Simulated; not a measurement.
# Abstraction of Br: C3H7Br + SiH(CH3)2 → C3H7 + SiH(CH3)2Br

Species: C3H7Br (2-bromopropane) `CC(C)Br`, singlet; SiH(CH3)2, doublet; C3H7 (methylethyl) `C[CH]C`, doublet; SiH(CH3)2Br, singlet. A radical takes Br: the energy is the difference in strength between the C–Br bond broken and the Si–Br bond made.

Shapes, held fixed at every level: PBE0-D4/def2-TZVP. Programs: an electronic-structure code. The zero-point and thermal change to 298 K, harmonic and unscaled (PBE0-D4/def2-TZVP), is -5.8 kJ/mol.

```tsv
level	kind	ΔH(298 K) (kJ/mol)	less CCSD(T)/def2-TZVPP	core time (sum over the molecules)
SPW92/def2-TZVPP	LDA	-100.0	+11.3	17 s
BHLYP-D4/def2-TZVPP	global hybrid	-133.8	-22.5	42 s
PBE0-D4/def2-TZVPP	global hybrid	-118.4	-7.1	38 s
wB97M-V/def2-TZVPP	range-separated hybrid	-126.0	-14.7	2.2 min
wB97X-V/def2-TZVPP	range-separated hybrid	-123.0	-11.7	96 s
MP2/def2-SVP	perturbation theory	-104.0	+7.3	–
CCSD(T)/def2-TZVPP	coupled cluster or CI	-111.3	0.0	54 min
```

The highest level, CCSD(T)/def2-TZVPP, gives ΔH(298 K) = -111.3 kJ/mol; the levels span -133.8 to -100.0. The column of differences is taken from that level and isn't an error. No measured value is set beside it here. Open shells run unrestricted unless RO is named. Relativity is left out for Br unless named. Correlated rows may include outer-core shells of Br, which these sets cover unevenly. Core time is wall time times threads, on shared x86 and Arm servers, and rough.

Timing: 32 timed runs behind this (inputs of 10 to 11 atoms) took 1.1 s to 11 min of wall time each (median 6.8 s), on 2 to 4 threads of Arm Neoverse V1 or Intel Xeon at 2.6 GHz (where recorded). For example: PBE0-D4/def2-TZVPP single point (4 runs), 2.5 to 4.6 s each; CCSD(T)/def2-TZVPP single point (4 runs), 92 s to 11 min each. This isn't a like-for-like benchmark. Some hosts were shared, so the times are rough. The program was a development build.
